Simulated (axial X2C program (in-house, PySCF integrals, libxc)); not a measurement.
**Worked dissociation energy of AtS⁻: HF, two-component**

Computed with an in-house all-electron X2C program for linear molecules (integrals from PySCF). Two-component (2c) means X2C with spin–orbit coupling and atomic mean-field two-electron Coulomb and Gaunt terms. Basis: At dyall-acv3z [13s15p11d6f1g], S dyall-av3z [9s8p3d2f] (cores contracted in-house); Gaussian nuclei, density fitting, unrestricted open shells. Masses: At 209.987 u, S 31.972 u.

Molecular state: Ω = 0 (closed shell).

- E(At-) (2M_J = 0): -22878.473175 hartree
- E(S) (2M_J = 2): -398.537699 hartree
- E(AtS⁻) at Re: -23277.015899 hartree
- ωe: 303.4 cm⁻¹
- ωexe: 1.3 cm⁻¹

Question: Work out De and D0.

Answer: De = -22878.473175 + (-398.537699) − (-23277.015899) = 0.00503 hartree = 0.137 eV. The zero-point energy is ωe/2 − ωexe/4 = 151 cm⁻¹ = 0.019 eV, so D0 = 0.118 eV.

The state is one determinant whose occupation by symmetry is held fixed; it was picked as the lowest of a PBE0 search that is not exhaustive. Closed shells are restricted here (equal orbitals for both partners); the stretched side of such a curve lies too high. De is counted from the lowest determinant-based energies of the atoms at the same level, without counterpoise correction. Hartree–Fock gets electron affinities wrong, so its lowest charge split need not be the true one.

Hartree–Fock lacks correlation and underbinds, often by eV.

Each atomic determinant is the lowest at this level and need not be a pure J level. Totals compare only within one Hamiltonian and basis.

Time and hardware: the run behind this (2 atoms in its input) took 6.9 s on one thread of AMD EPYC 7B13 (Zen 3). The host was shared with other jobs.
